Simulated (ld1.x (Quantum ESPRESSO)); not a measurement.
Plane-wave convergence, TM semilocal potential for Br

- Element: bromine
- Generator: ld1.x (Quantum ESPRESSO) 7.5
- Type: norm-conserving Troullier–Martins (semilocal form)
- Functional: LDA (PZ)
- Relativity: scalar-relativistic
- Frozen core: [Ar] 3d10
- Valence charge: 7
- Reference configuration: 4s2 4p5
- Partial waves: 4p (bound): rc 1.65 bohr; 4d channel at -0.15 Ry: rc 1.64 bohr; 4s (bound): rc 1.25 bohr
- Local potential: the s channel
- Core correction: Bessel-smoothed model core inside 0.85 bohr

The pseudo-atom Hamiltonian at the reference potential is diagonalised in spherical Bessel functions j_l(qr) that vanish at 20 bohr, with q² up to the cutoff. All-electron valence levels (Ry): 4p -0.5885, 4s -1.4936.

How do the lowest levels (Ry) of each channel move with the cutoff, and are there ghosts?

| cutoff (Ry) | p #1 | p #2 | d #1 | d #2 | s #1 | Σ f·Δε (mRy) |
| --- | --- | --- | --- | --- | --- | --- |
| 8 | -0.5700 | 0.0341 | 0.0721 | 0.1557 | -1.3134 | 452.7 |
| 18 | -0.5796 | 0.0338 | 0.0721 | 0.1553 | -1.4681 | 95.5 |
| 35 | -0.5881 | 0.0336 | 0.0720 | 0.1547 | -1.4778 | 33.5 |
| 55 | -0.5884 | 0.0336 | 0.0720 | 0.1541 | -1.4913 | 5.3 |
| 90 | -0.5885 | 0.0336 | 0.0719 | 0.1541 | -1.4927 | 1.9 |
| 140 | -0.5885 | 0.0336 | 0.0719 | 0.1541 | -1.4934 | 0.4 |
| 400 | -0.5885 | 0.0336 | 0.0719 | 0.1541 | -1.4936 | 0.0 |

Result: no extra level below or beside the all-electron valence levels (p, d, s tested); the semilocal form is local in each channel, so this says nothing of the separable form that plane-wave codes build from it; 10 mRy is reached at 50 Ry and 1 mRy at 110 Ry.

The run behind this needed 1.1 s on one thread (processor not recorded).
